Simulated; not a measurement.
Reactions of C2H11NSi2, SMILES `CC[SiH](N)[SiH3]`.

Gas-phase electronic energies from the program, PBE0-D4/def2-TZVP geometries. CCSD(T)/CBS adds triple-zeta CCSD(T) − MP2 to the extrapolated MP2 energy (def2 sets, frozen cores). This one scheme is used for every species. Each species was taken in one conformer, which may not be the lowest.

(1) Order these by ΔE at CCSD(T)/CBS, lowest first. (Estimate.)
A. `CC[SiH](N)[SiH3]` → `CC[SiH2]N` + `[SiH2]`
B. `CC[SiH](N)[SiH3]` + `B1CN1` → `CCN1BC1` + `N[SiH2][SiH3]`
C. `CC[SiH](N)[SiH3]` → `N[SiH2][SiH3]` + ethylene
D. `CC[SiH](N)[SiH3]` + `C=CC=N` → `C=C[SiH](N)CC` + `N=C[SiH3]`
E. `CC[SiH](N)[SiH3]` + H₂O → `CC[SiH](O)[SiH3]` + NH₃
F. `CC[SiH](N)[SiH3]` + HCl → `N[SiH]([SiH3])CCl` + CH₄
G. `CC[SiH](N)[SiH3]` + `N=C(F)F` → `FC(F)=N[SiH3]` + `CC[SiH2]N`
H. `CC[SiH](N)[SiH3]` → `CC[Si]N` + SiH₄

Largest T1 diagnostic: 0.014, for `[SiH2]`.

## Answers

(1) G (-51.9 kJ/mol), E (-40.6 kJ/mol), D (-4.6 kJ/mol), F (+12.2 kJ/mol), B (+39.2 kJ/mol), C (+141.1 kJ/mol), H (+151.3 kJ/mol), A (+233.0 kJ/mol).

Wall-clock times of runs on species here: PBE0-D4/def2-TZVP vibrational analysis (15 runs), 0.8 s to 4.2 min each. They ran on 2 to 4 threads of various AMD EPYC, Arm Neoverse and Intel Xeon processors (where recorded), plus one NVIDIA H100 GPU for one of the runs. Some shared hosts and GPUs; development build.
